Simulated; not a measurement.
Family: octahedral metal halide clusters. Isolated molecules, 0 K electronic values unless said otherwise. Each species was relaxed from one start; no search for lower structures was made at this level. Multiplicities of some members were assumed. In the def2 sets, heavy atoms carry core potentials.

The LUMO from two functionals at the same geometries (PBE-D3(BJ)/def2-SVP), both: PBE-D3(BJ)/def2-SVPD and B3LYP-D3(BJ)/def2-SVPD. B3LYP has the VWN-RPA correlation part, as in Gaussian.

| species | B3LYP-D3(BJ)/def2-SVPD (eV) |
|---|---|
| [Nb6Cl12(H2O)6]2+ | -8.82 |
| [Ta6Cl12(H2O)6]2+ | -8.27 |
| [Re6Se8(H2O)6]2+ | -8.17 |

Problem. What does PBE-D3(BJ)/def2-SVPD give for each?

Solution. 
- [Nb6Cl12(H2O)6]2+: -9.12
- [Ta6Cl12(H2O)6]2+: -8.65
- [Re6Se8(H2O)6]2+: -8.48
Over these rows, drawn at random from the members with no instability flagged (it was tested for open shells, ions and some series alone), PBE minus B3LYP-D3(BJ): mean -0.33 eV, from -0.39 eV to -0.30 eV.
